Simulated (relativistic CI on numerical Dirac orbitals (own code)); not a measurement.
## Electric-dipole lines of At XVI

Method of calculation: Dirac-Coulomb-Breit CI, orbitals from a KLI potential per configuration, model QED (radiative potential, 1s self-energy scaled to tabulated hydrogen-like ionisation energies), unscaled Slater integrals (own radial code, finite nucleus).

CI space (outside the closed core [Kr] 4d10): 4f14 5s2 5p6 5d2, 4f14 5s2 5p6 5d 5f, 4f14 5s2 5p5 5d3, 4f14 5s2 5p6 5d 6s, 4f14 5s2 5p6 5f2, 4f14 5s2 5p6 5d 6p, 4f14 5s2 5p6 5d 5g, 4f14 5s2 5p6 6s2, 4f14 5s 5p6 5d3, 4f14 5s2 5p5 5d2 5f, 4f14 5s2 5p6 5f 6s, 4f14 5s2 5p6 6s 6p, 4f14 5s2 5p6 5d 6d, 4f14 5s2 5p6 5f 6p, 4f14 5s2 5p6 6p2, 4f14 5s2 5p6 5g2, 4f14 5s2 5p5 5d2 5g, 4f14 5s 5p6 5d2 5f, 4f14 5s2 5p5 5d2 6s, 4f14 5s2 5p6 5d 7s, 4f14 5s2 5p6 5g 6s, 4f14 5s2 5p6 5d 6f, 4f14 5s2 5p6 5d 7p, 4f14 5s2 5p6 5f 5g, 4f14 5s2 5p5 5d2 6p, 4f14 5s2 5p6 5g 6p, 4f13 5s2 5p6 5d3, 4f14 5s2 5p6 5d 7d, 4f14 5p6 5d4, 4f14 5p5 5d5. Double excitations out of closed p, d and f shells are left out; levels of such configurations are missing from the list, as are those of other unlisted configurations, and high levels can miss mixing partners. Some configurations lack a partner that the ground configuration has and come out too high, among them 4f14 5s2 5p5 5d2 5f, 4f14 5s2 5p5 5d2 5g, 4f14 5s 5p6 5d2 5f, 4f14 5s2 5p5 5d2 6s, 4f14 5s2 5p5 5d2 6p.

```
λ vac (nm)                      Lower                           Upper   A (s⁻¹)  log gf  S velocity/length
    9.6743  4f14 5s2 5p6 5d2 3F_2 [1]    4f14 5s2 5p5 5d3 3D°_1 [137]  1.06e+12    0.65               0.74
    9.9095  4f14 5s2 5p6 5d2 3P_2 [4]    4f14 5s2 5p5 5d3 3F°_3 [143]  5.29e+11    0.74               0.67
    9.9291  4f14 5s2 5p6 5d2 3F_4 [5]    4f14 5s2 5p5 5d3 3F°_4 [144]  1.29e+12    1.23               0.70
    9.9368  4f14 5s2 5p6 5d2 3F_4 [5]    4f14 5s2 5p5 5d3 3F°_3 [143]  6.74e+11    0.84               0.77
    10.013  4f14 5s2 5p6 5d2 3P_2 [8]    4f14 5s2 5p5 5d3 1D°_2 [154]  9.80e+11    0.87               0.78
    10.046  4f14 5s2 5p6 5d2 3P_2 [8]    4f14 5s2 5p5 5d3 3D°_3 [153]  6.47e+11    0.84               0.77
    10.058  4f14 5s2 5p6 5d2 1G_4 [7]    4f14 5s2 5p5 5d3 1G°_4 [150]  1.33e+12    1.26               0.69
    10.116  4f14 5s2 5p6 5d2 1G_4 [7]    4f14 5s2 5p5 5d3 3G°_5 [149]  1.12e+12    1.28               0.74
    10.371  4f14 5s2 5p6 5d2 3F_2 [1]    4f14 5s2 5p5 5d3 3F°_2 [118]  9.08e+11    0.86               0.73
    10.599  4f14 5s2 5p6 5d2 3F_3 [3]    4f14 5s2 5p5 5d3 3H°_4 [125]  3.54e+11    0.73               0.76
    10.727  4f14 5s2 5p6 5d2 3F_4 [5]    4f14 5s2 5p5 5d3 3I°_5 [129]  3.73e+11    0.85               0.76
    10.763  4f14 5s2 5p6 5d2 3F_3 [3]    4f14 5s2 5p5 5d3 5G°_3 [120]  4.04e+11    0.69               0.72
    10.770  4f14 5s2 5p6 5d2 3F_3 [3]    4f14 5s2 5p5 5d3 3G°_4 [119]  3.23e+11    0.70               0.75
    10.839  4f14 5s2 5p6 5d2 3F_4 [5]    4f14 5s2 5p5 5d3 3G°_5 [123]  4.21e+11    0.91               0.77
    11.426  4f14 5s2 5p6 5d2 3F_2 [1]  4f14 5s2 5p6 5d 5f 1F°_3 [105]  6.49e+11    0.95               0.78
    11.501  4f14 5s2 5p6 5d2 3F_2 [1]  4f14 5s2 5p6 5d 5f 3G°_3 [102]  7.08e+11    0.99               0.78
    11.933  4f14 5s2 5p6 5d2 3F_3 [3]  4f14 5s2 5p6 5d 5f 3G°_4 [108]  4.08e+11    0.89               0.82
    12.062  4f14 5s2 5p6 5d2 3F_4 [5]  4f14 5s2 5p6 5d 5f 1H°_5 [112]  2.78e+11    0.82               0.90
    12.350  4f14 5s2 5p6 5d2 3F_4 [5]  4f14 5s2 5p6 5d 5f 3G°_5 [101]  2.62e+11    0.82               0.83
    13.000  4f14 5s2 5p6 5d2 1G_4 [7]   4f14 5s2 5p6 5d 5f 3F°_4 [99]  2.77e+11    0.80               0.74
```

Terms are leading LS components. Brackets give the number of a level in order of energy, since labels repeat. The list gives strong lines, with weight on those to low levels, among the lowest 400 of 2337 levels, so that lines to higher ones, which can be the strongest, are missing. Levels whose partners in the same complex of configurations lie outside the list can be far off, and so can their lines. Rates are taken at the computed energies, electric ones in the length gauge. A velocity-to-length ratio far from 1 marks an uncertain rate.

At this charge transitions that keep the count of f electrons are usually good to a few per cent. Terms inside the open d or f shell come out 10 to 20 % too wide with unscaled integrals. Levels and lines within the n = 5 or 6 shells can be off by up to 10 % or somewhat more, and those that change n by about 2 %, since core polarisation is missing. Levels that differ in their count of f electrons can be misplaced by several ten thousand cm⁻¹, since the correlation energy of f electrons is missing or only estimated; rates across such gaps can be off by orders of magnitude.

LS names give the leading component of a level, which can be under half, so a name can repeat, a term be missing and a line seem to break the LS rules.

Cost: the calculation behind this needed 6 s of wall time on one thread of Intel Xeon Platinum 8488C (Sapphire Rapids). The host was shared with other jobs.
